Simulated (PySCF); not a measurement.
H$_{3}$Al, charge -1, doublet, geometry from GFN2-xTB (such geometries of metal compounds can be far from the true shape) (a state made from the parent by changing its charge; the spin is typed, not shown lowest) (in this run its highest filled SCF level lies above zero, so its values depend strongly on the basis, on diffuse functions most of all); PySCF with B3LYP/cc-pVDZ, TDA.

Starting point, a job that works:

Here is a job for PySCF.
```python
from pyscf import gto, scf, dft, tdscf

mol = gto.M(
    atom='''
Al   -0.130447   -0.018369    0.055497
H     1.178982   -0.350563    1.059666
H     0.258353    1.528535   -0.482308
H     0.258476   -0.939168   -1.298822
''',
    basis='cc-pvdz',
    charge=-1,
    spin=1,
    verbose=4,
)

mf = dft.UKS(mol)
mf.xc = 'b3lyp'
mf.kernel()
td = mf.TDA()
td.nstates = 5
td.kernel()
td.analyze()
```

It converges to -244.21826 Eh.

Edit:
```diff
 mf.xc = 'b3lyp'
+mf.max_cycle = 2
 mf.kernel()
```

Task: Predict the outcome of the edited job.

Result: The response ran on an unconverged SCF. The run doesn't converge: `WARN: Ground state SCF is not converged`.

Edit:
```diff
 td = mf.TDA()
-td.nstates = 5
+td.nstate = 5
 td.kernel()
```

Task: What happens when this is run?

Result: td.nstate is no attribute, so the default of three states ran. The run ends without an error and gives excitation energies of 3.64, 3.64, 4.20 eV, where the correct input gives 3.64, 3.64, 4.20, 4.20, 6.00 eV.

Edit:
```diff
 td.nstates = 5
+td.analyze()
 td.kernel()
-td.analyze()
```

Task: Predict the outcome of the edited job.

Result: td.analyze() was called ahead of td.kernel(). The run stops with an error: `TypeError: unsupported operand type(s) for *: 'NoneType' and 'float'`.
